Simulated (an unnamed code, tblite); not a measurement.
Removing and adding an electron: Cu(AsMe3)(CN) (C₄H₉AsCuN). Total charge 0; singlet. Geometry: r2SCAN-D4/def2-SVP. The unnamed code, gas phase; energy differences of separate SCF runs; the oxidised species was run as a doublet alone; the reduced species was run as a doublet alone.

Cartesian coordinates in Å:
```
Cu -0.2230 -0.0441 -2.2771
As -0.0033 -0.0014 -0.0122
C -1.6481 0.0409 1.0277
C 0.9291 -1.5026 0.8036
C 0.9668 1.5092 0.7398
H -1.4220 0.0605 2.1043
H -2.2495 -0.8492 0.7933
H -2.2274 0.9350 0.7561
H 0.3972 -2.4346 0.5641
H 1.9466 -1.5658 0.3920
H 0.9797 -1.3766 1.8954
H 1.9856 1.5286 0.3270
H 0.4589 2.4432 0.4596
H 1.0140 1.4291 1.8361
C -0.3975 -0.0762 -4.1221
N -0.5070 -0.0960 -5.2876
```

The xTB rows come from tblite. LC-ωPBE has ω = 0.4 bohr⁻¹. HOMO above LUMO, or a gap near zero within one spin, warns that the state may not be the lowest or that an electron is smeared out.

```tsv
level	−HOMO (eV)	vertical IE (eV)	−LUMO (eV)	vertical EA (eV)	HOMO–LUMO gap (eV)	IE − EA (eV)	remarks
GFN1-xTB	10.86	13.60	7.20	4.83	3.66	8.76	–
GFN2-xTB	8.82	12.35	4.67	2.37	4.15	9.97	–
PBE-D4/def2-TZVP	5.81	9.01	1.43	–	4.38	–	gap within one spin near zero (+1 doublet)
PBE-D4/def2-TZVPD	5.84	–	1.72	-0.09	4.12	–	HOMO above zero (-1 doublet), gap within one spin near zero (-1 doublet)
PBE0-D4/def2-TZVP	7.25	9.14	0.58	–	6.66	–	–
PBE0-D4/def2-TZVPD	7.27	–	0.96	-0.24	6.30	–	HOMO above zero (-1 doublet)
LC-ωPBE/def2-TZVP	10.06	9.47	-1.52	–	11.59	–	–
LC-ωPBE/def2-TZVPD	10.08	–	-0.84	-0.48	10.92	–	HOMO above zero (-1 doublet)
```

   A HOMO above zero means that the electron is unbound at that level or that self-interaction error raises the level; the energy of removing that electron tells which. Raw xTB energy differences between charge states are shifted by several eV; the methods need an empirical correction for them. A negative affinity means that the extra electron isn't bound; its size then hangs on the basis.

Time and hardware: inputs of 16 atoms, on AMD EPYC 7R13. PBE0-D4/def2-TZVPD single point in the unnamed code (2 runs), 2.8 to 12 s each on one NVIDIA H100 GPU, with 2 threads. The hosts and some GPUs were shared, so the times are rough. The unnamed code was a development build.
